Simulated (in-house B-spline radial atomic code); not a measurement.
Inner levels of copernicium as electrons are removed. A shift is the extra binding of the orbital against the neutral atom ([Rn] 5f14 6d10 7s2). The density at the nucleus is averaged over the nuclear charge. Computed with a B-spline radial code for spherical atoms: Dirac-Hartree-Fock, average of the configuration, finite nuclei.

For ions that NIST doesn't list, the configuration is carried over from the isoelectronic series.

```tsv
ion	configuration	shift of 4p1/2 (eV)	shift of 3p1/2 (eV)	shift of 2p1/2 (eV)	radius of 4p1/2 (bohr)	radius of 3p1/2 (bohr)	radius of 2p1/2 (bohr)	Σ<r²> (bohr²)	change of density at nucleus (bohr⁻³)
Cn50+	[Kr] 4d10 4f14 5s2	1906.95	2003.79	2061.81	0.2222	0.098479	0.031257	2.9124	-4772.7
Cn51+	[Kr] 4d10 4f14 5s1	1972.73	2075.43	2139	0.22201	0.098462	0.031255	2.7043	-63253.5
Cn52+	[Kr] 4d10 4f14	2038.93	2147.63	2216.87	0.22181	0.098443	0.031253	2.4992	-122941
Cn53+	[Kr] 4d10 4f13	2131.86	2255.54	2324.25	0.22119	0.098419	0.031254	2.4081	-120004
Cn54+	[Kr] 4d10 4f12	2225.68	2364.83	2433.08	0.22055	0.098394	0.031254	2.3195	-116986
Cn55+	[Kr] 4d10 4f11	2320.4	2475.51	2543.37	0.21992	0.098368	0.031255	2.2332	-113884
Cn56+	[Kr] 4d10 4f10	2416	2587.55	2655.11	0.21928	0.09834	0.031256	2.1491	-110701
Cn57+	[Kr] 4d10 4f9	2512.47	2700.97	2768.3	0.21863	0.098311	0.031257	2.0673	-107437
Cn58+	[Kr] 4d10 4f8	2609.82	2815.74	2882.94	0.21798	0.09828	0.031258	1.9874	-104089
Cn59+	[Kr] 4d10 4f7	2708.03	2931.88	2999.03	0.21733	0.098249	0.031259	1.9097	-100660
Cn60+	[Kr] 4d10 4f6	2807.11	3049.37	3116.58	0.21667	0.098216	0.03126	1.8338	-97145.5
Cn61+	[Kr] 4d10 4f5	2907.04	3168.2	3235.56	0.21601	0.098181	0.031261	1.7598	-93550.5
Cn62+	[Kr] 4d10 4f4	3007.83	3288.38	3356	0.21535	0.098145	0.031262	1.6877	-89870.6
Cn63+	[Kr] 4d10 4f3	3109.47	3409.9	3477.88	0.21468	0.098108	0.031263	1.6173	-86109.6
Cn64+	[Kr] 4d10 4f2	3211.94	3532.75	3601.2	0.21402	0.098069	0.031264	1.5486	-82263.1
```

Cost: 16 timed runs behind this needed 0.53 to 2.6 s of wall time each (median 0.88 s), on one thread (processor not recorded).
